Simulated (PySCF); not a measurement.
Several orderings of computed values.

Each SMILES stands for a single optimised conformer of the isolated species, non-relativistic unless stated. Electronic properties by PySCF.

Dipoles, sizes and rotational constants follow the conformer. The torsions of the flexible species, by atom-mapped SMILES:
- `[CH2:1]=[CH:2][n:3]1[n:4][cH:5][cH:6][c:7]1[CH2:8][CH3:9]`: C1–C2–N3–N4 0°, C6–C7–C8–C9 -97°
- `[CH3:1][CH:2]=[C:3]=[P:4][CH2:5][CH2:6][CH2:7][OH:8]`: C3–P4–C5–C6 74°, P4–C5–C6–C7 62°, C5–C6–C7–O8 -58°, H–O8–C7–C6 171°
- `[CH3:1][C:2]([CH3:3])([CH3:4])[CH:5]([C:6]#[N:7])[C:8]#[N:9]`: C1–C2–C5–C6 60°
- `[CH2:1]=[CH:2][P@@:3]([CH3:4])(=[O:5])[CH:6]1[CH2:7][CH2:8]1`: C1–C2–P3–C4 -128°, C2–P3–C6–C7 -160°
- `[CH3:1][O:2][Si@H:3]([CH3:4])[CH:5]([SiH3:6])[SiH3:7]`: C1–O2–Si3–C4 -51°, O2–Si3–C5–Si6 178°
- `[CH3:1]/[CH:2]=[N+:3](\[CH3:4])[CH2:5][c:6]1[cH:7][cH:8][cH:9][o:10]1`: C2–N3–C5–C6 -107°, N3–C5–C6–C7 -112°
- `[CH3:1][NH:2][OH:3]`: H–O3–N2–C1 -102°
- `[CH2:1]=[C:2]1[CH:3]=[CH:4][O:5][Si@@H:6]1[N:7]([SiH3:8])[SiH3:9]`: O5–Si6–N7–Si8 -16°
- `[CH3:1][CH2:2][O:3][C:4]([SiH3:5])([SiH3:6])[SiH3:7]`: C1–C2–O3–C4 180°, C2–O3–C4–Si5 180°
- `[CH2:1]=[N:2][SiH2:3][C:4](=[O:5])[O:6][CH:7]([CH3:8])[CH3:9]`: C1–N2–Si3–C4 103°, N2–Si3–C4–O5 -64°, Si3–C4–O6–C7 180°, C4–O6–C7–C8 -147°
- `[CH3:1]/[C:2](=[CH:3]/[CH2:4][F:5])[O:6][C:7]([F:8])([F:9])[F:10]`: C2–C3–C4–F5 -164°, C1–C2–O6–C7 -36°, C2–O6–C7–F8 -168°

Task: Rank by smallest rotational constant, lowest first (GFN2-xTB).
A. `C=Cn1nccc1CC`
B. `[S-]CC#C`
C. `CC=C=PCCCO`
D. `CC(C)(C)C(C#N)C#N`
E. `C=C[P@@](C)(=O)C1CC1`

Result: C (0.829 GHz), A (1.008 GHz), D (1.106 GHz), E (1.173 GHz), B (2.901 GHz).

Task: By how much do the two ends of that ranking differ?

Result: By 2.072 GHz, between `C#CC[S-]` and `CC=C=PCCCO`.

Task: Rank by HOMO energy, highest first (PBE0/pcSseg-1 at GFN2-xTB geometries).
A. `C(c1ccnn1C=C)C`
B. `CC(C)(C)C(C#N)C#N`
C. `C/C=[N+](\C)Cc1ccco1`
D. `CC=C=PCCCO`
E. `CO[Si@H](C)C([SiH3])[SiH3]`

Result: D (-6.18 eV), A (-6.61 eV), E (-7.96 eV), B (-9.63 eV), C (-10.36 eV).

Task: By how much do the two ends of that ranking differ?

Result: By 4.18 eV, between `CC=C=PCCCO` and `C/C=[N+](\C)Cc1ccco1`.

Task: Rank by HOMO–LUMO gap, highest first (PBE0/pcSseg-1 at GFN2-xTB geometries).
A. `CC=C=PCCCO` (C6H11OP)
B. `N#CC(C(C)(C)C)C#N` (C7H10N2)
C. `C=C[P@@](C)(=O)C1CC1` (C6H11OP)
D. `C=Cn1nccc1CC` (C7H10N2)
E. `CNO` (CH5NO)

Result: B (9.41 eV), E (8.23 eV), C (7.17 eV), D (6.02 eV), A (5.73 eV).

Task: Rank by dipole moment, lowest first (PBE0/pcSseg-1 at GFN2-xTB geometries).
A. `C=CN1N=CC=C1CC`
B. `C/C(=C/CF)OC(F)(F)F`
C. `CC(C)(C)C(C#N)C#N`
D. `CCOC([SiH3])([SiH3])[SiH3]`
E. `C=N[SiH2]C(=O)OC(C)C`
F. `C=C1C=CO[Si@@H]1N([SiH3])[SiH3]`
G. `C/C=C(/C)Cl`

Result: E (0.59 D), F (0.76 D), D (1.00 D), G (1.69 D), B (1.98 D), A (2.58 D), C (4.75 D).

Cost: 13 timed runs behind this (PBE0/pcSseg-1 NMR shielding; inputs of 7 to 22 atoms) took 4.2 s to 1.7 min of wall time each (median 53 s), on one thread of Arm Neoverse N1 or Arm Neoverse V1 (where recorded). Some hosts were shared with other jobs.
